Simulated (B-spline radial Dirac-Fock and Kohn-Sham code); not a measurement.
## Diagram lines of Mt⁷⁹⁺

System: the Mt⁷⁹⁺ ion, configuration [Ar] 3d10 4s2 (predicted ground configuration).

Input file task.json (cfg lists n, l and occupation; rrms is the nuclear radius in fm):

```json
{"items": [{
  "Z": 109,
  "q": 79,
  "cfg": [[1, 0, 2], [2, 0, 2], [2, 1, 6], [3, 0, 2], [3, 1, 6], [3, 2, 10], [4, 0, 2]],
  "A": 277,
  "rrms": 6.0196,
  "do": ["binding"]
}]}
```

Run with: `python xray_run.py task.json out`

Method: Dirac-Fock (average of configuration) total-energy differences with a finite nucleus, the Breit interaction including its frequency dependence, and self-energy and vacuum-polarisation corrections. Computed with a B-spline atomic structure program. A line energy is the difference of two single-hole energies; the list is a selection of electric-dipole transitions between resolved j subshells. Correlation energy is missing from these numbers.

| line | energy (keV) | wavelength (Å) |
| --- | --- | --- |
| Kβ1 (K-M3) | 170.996 | 0.072507 |
| Kβ3 (K-M2) | 168.664 | 0.073510 |
| Kα1 (K-L3) | 151.940 | 0.081601 |
| Kα2 (K-L2) | 142.713 | 0.086876 |
| Lγ5 (L2-N1) | 33.120 | 0.37434 |
| Lβ3 (L1-M3) | 29.320 | 0.42287 |
| Lβ1 (L2-M4) | 28.948 | 0.42829 |
| Lβ4 (L1-M2) | 26.987 | 0.45942 |
| Lη (L2-M1) | 25.483 | 0.48655 |
| Lβ6 (L3-N1) | 23.893 | 0.51890 |
| Lα1 (L3-M5) | 20.139 | 0.61564 |
| Lα2 (L3-M4) | 19.721 | 0.62868 |
